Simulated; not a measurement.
One start relaxed at several levels (unnamed code in def2-TZVP with def2 ECPs; the program runs unrestricted): Mo(O)3, multiplicity 5.

```xyz
4

Mo     0.0215     0.0057     0.0214
O     -1.1524    -1.1996    -0.1378
O     -0.0858     1.3329    -0.9761
O      1.2167    -0.1390     1.0925
```
Charge 0, spin multiplicity 5.

Bonds are judged by distance (1.2 times the sum of covalent radii, 1.32 for bridging hydrogen, 1.5 where pieces are held stiffly; atoms across a flat four-ring of two O, N, S or halogen bridges, and doubly bridged s-block atoms, are not joined).

The multiplicity alone is fixed; the levels may sit in different spatial states.

```csv
level,first stationary point,lowering from it (kcal/mol),final structure,point group,Mo–O bonds (Å),lowest mode (cm⁻¹),"rough cost (core-s, shared machine)"
PBE,minimum,0.0,"same bonds, trigonal planar",C2v,1.700 to 1.901,84,100
r2SCAN,minimum,0.0,"same bonds, trigonal planar",C2v,1.677 to 1.918,110,400
B3LYP (VWN5),minimum,0.0,"same bonds, trigonal planar",C2v,1.672 to 1.939,119,200
PBE0,minimum,0.0,"same bonds, trigonal planar",C2v,___,___,200
```

Task: Estimate the withheld PBE0 entries.

Result: 
- PBE0, Mo–O bonds (Å): 1.656 to 1.930
- PBE0, lowest mode (cm⁻¹): 122

Spin–orbit coupling is left out, which matters for heavy atoms.
PBE: At this level the state lies 118.9 kcal/mol above the end found at multiplicity 1.
PBE: At the end point <S²> = 6.01.
r2SCAN: At this level the state lies 106.6 kcal/mol above the end found at multiplicity 1.
r2SCAN, B3LYP (VWN5), PBE0: At the end point <S²> = 6.02.
B3LYP (VWN5): At this level the state lies 100.2 kcal/mol above the end found at multiplicity 1.
PBE0: At this level the state lies 99.4 kcal/mol above the end found at multiplicity 1.
